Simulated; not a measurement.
All-electron atom: Fl in [Rn] 5f14 6d10 7s2 7p2 (a chosen configuration; the ground configuration is not known).

Calculated with a radial shooting solver on a logarithmic mesh with Libxc functionals: scalar-relativistic Kohn-Sham, LDA (Slater exchange, Perdew-Wang correlation), spin-polarised, spherical densities, point nucleus; open shells are filled with parallel spins first (spin-orbit coupling, left out, can overturn this in heavy ions).

Energy parts (eV):
part                       energy
total                 -1344555.88
kinetic                1854466.22
electron-nucleus      -3654258.84
Hartree                 473896.44
exchange-correlation    -18659.70

Orbitals (lengths in bohr, moments of r in powers of bohr; <r^-3> diverges for s and p1/2):
| orbital | occ. | eigenvalue (eV) | <r^-3> | <r^4> |
|---|---|---|---|---|
| 1s up | 1 | -203760.2 | - | 5.364e-08 |
| 1s down | 1 | -203760.2 | - | 5.364e-08 |
| 2s up | 1 | -41893.97 | - | 6.446e-06 |
| 2s down | 1 | -41893.96 | - | 6.446e-06 |
| 2p up | 3 | -30715.64 | 127100 | 8.429e-06 |
| 2p down | 3 | -30715.63 | 127100 | 8.429e-06 |
| 3s up | 1 | -11268.85 | - | 0.0002323 |
| 3s down | 1 | -11268.85 | - | 0.0002323 |
| 3p up | 3 | -8303.343 | 33740 | 0.0003658 |
| 3p down | 3 | -8303.336 | 33740 | 0.0003658 |
| 3d up | 5 | -6637.432 | 2865 | 0.0002975 |
| 3d down | 5 | -6637.426 | 2865 | 0.0002975 |
| 4s up | 1 | -3248.886 | - | 0.004339 |
| 4s down | 1 | -3248.878 | - | 0.004339 |
| 4p up | 3 | -2293.624 | 9872 | 0.007414 |
| 4p down | 3 | -2293.615 | 9872 | 0.007414 |
| 4d up | 5 | -1660.810 | 792.2 | 0.009035 |
| 4d down | 5 | -1660.801 | 792.2 | 0.009035 |
| 4f up | 7 | -1081.776 | 186.0 | 0.008108 |
| 4f down | 7 | -1081.768 | 186.0 | 0.008108 |
| 5s up | 1 | -861.0057 | - | 0.06167 |
| 5s down | 1 | -860.9915 | - | 0.06167 |
| 5p up | 3 | -541.6256 | 2874 | 0.1179 |
| 5p down | 3 | -541.6107 | 2874 | 0.1179 |
| 5d up | 5 | -309.4054 | 204.7 | 0.2000 |
| 5d down | 5 | -309.3866 | 204.7 | 0.2000 |
| 5f up | 7 | -98.2270 | 35.86 | 0.4514 |
| 5f down | 7 | -98.2022 | 35.87 | 0.4512 |
| 6s up | 1 | -165.2738 | - | 1.020 |
| 6s down | 1 | -165.2374 | - | 1.020 |
| 6p up | 3 | -77.5808 | 603.5 | 2.691 |
| 6p down | 3 | -77.5392 | 603.9 | 2.681 |
| 6d up | 5 | -17.2479 | 26.12 | 13.00 |
| 6d down | 5 | -17.0375 | 26.49 | 12.39 |
| 7s up | 1 | -16.2219 | - | 42.14 |
| 7s down | 1 | -15.6353 | - | 40.19 |
| 7p up | 2 | -3.7672 | 40.98 | 356.3 |
| 7p down | 0 | -2.8301 | 40.76 | 433.5 |

The highest occupied level is 7p up at -3.767 eV. The density falls to 0.001 e/bohr^3 at r = 4.83 bohr. Spin moment in Bohr magnetons: 2. Summed over all electrons, <r^2> = 92.52 bohr^2, which gives a Langevin (diamagnetic) susceptibility term of -73.3 x 10^-6 cm^3/mol.

The run behind this took 0.36 s of wall time on one thread (processor not recorded).
